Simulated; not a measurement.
Values are calculated unless marked as measured or tabulated.
Species: Hs XI. Configuration: [Rn] 5f11 6d1 (not the ground configuration). Code: a radial shooting solver on a logarithmic mesh with Libxc functionals. Model: scalar-relativistic Kohn-Sham, r2SCAN, spin-unpolarised, spherical densities, finite nucleus; meta-GGA in the generalised Kohn-Sham scheme; Fermi nuclear charge, rms radius 5.97 fm (estimated from 0.836 A^(1/3) + 0.57 fm).

Radial electron density D(r) = 4 pi r^2 rho(r):

r (bohr)  D(r) (e/bohr)
0.001487          80.23
0.001999          103.4
0.002666          127.2
0.003556          148.9
0.004781          163.9
0.006377          166.6
0.008505          157.1
0.01143           143.7
0.01525           145.1
0.0205            174.3
0.02735           213.4
0.03648           220.7
0.04904           187.8
0.06541           181.6
0.08724           217.8
0.1173            198.4
0.1564            148.4
0.2086            167.3
0.2805            140.7
0.3741            74.36
0.499             66.80
0.6709            52.84
0.8948            29.92
1.193             15.26
1.605             4.417
2.14             0.5455
2.854           0.02408
3.838         0.0002566

D(r) has 5 maxima, at r = 0.00584, 0.0329, 0.0953, 0.226, 0.507 bohr, and minima at 0.0131, 0.0585, 0.163, 0.439 bohr, inside which lie 1.79, 10.56, 30.17, 63.00 electrons.

The run behind this took 0.17 s (wall time) on one thread (processor not recorded).
